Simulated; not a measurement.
Reactions of CH5AlOS, SMILES `[OH][AlH][CH2]S`.

Gas-phase electronic energies from the program, PBE0-D4/def2-TZVP geometries. CCSD(T)/CBS adds triple-zeta CCSD(T) − MP2 to the extrapolated MP2 energy (def2 sets, frozen cores). This one scheme is used for every species. For Ge outer-core shells are correlated without core-valence functions, which leaves a few kJ/mol of doubt a bond. Scalar relativity is left out up to krypton. Each species was taken in one conformer, which may not be the lowest. Close contacts that the SMILES don't draw, and that count in the energies: S···Al 2.50 Å in `[CH3][AlH][CH2]S`; S···Al 2.54 Å in `[AlH2][O]CS`.

(1) Order these by ΔE at CCSD(T)/CBS, lowest first. (Best estimate.)
A. `[OH][AlH][CH2]S` → `[AlH2][O]CS`
B. `[OH][AlH][CH2]S` + `B[O][AlH][BH2]` → `B[O][AlH][CH2]S` + `[BH2][AlH][OH]`
C. `[OH][AlH][CH2]S` + `N[Si](F)(F)F` → `[NH2][AlH][OH]` + `F[Si](F)(F)CS`
D. `[OH][AlH][CH2]S` + `C[NH][GeH2][CH3]` → `C[NH][AlH][OH]` + `[CH3][GeH2][CH2]S`
E. `[OH][AlH][CH2]S` + `BCC#C` → `B[CH2][AlH][OH]` + `C#CCS`
F. `[OH][AlH][CH2]S` + `CCC=S` → `[CH3][AlH][CH2]S` + `OCC=S`

Largest T1 diagnostic: 0.016, for `OCC=S`.

Results:

(1) D (-77.3 kJ/mol), E (-32.5 kJ/mol), C (-18.1 kJ/mol), B (+1.9 kJ/mol), A (+71.1 kJ/mol), F (+163.0 kJ/mol).

Wall-clock times of runs on species here (7 to 13 atoms): PBE0-D4/def2-TZVP relaxation (17 runs), 9 s to 1.7 min each; PBE0-D4/def2-TZVP vibrational analysis (14 runs), 46 s to 3.9 min each. They ran on 2 to 4 threads of various AMD EPYC, Arm Neoverse and Intel Xeon processors (where recorded). Some hosts were shared with other jobs. The program was a development build.
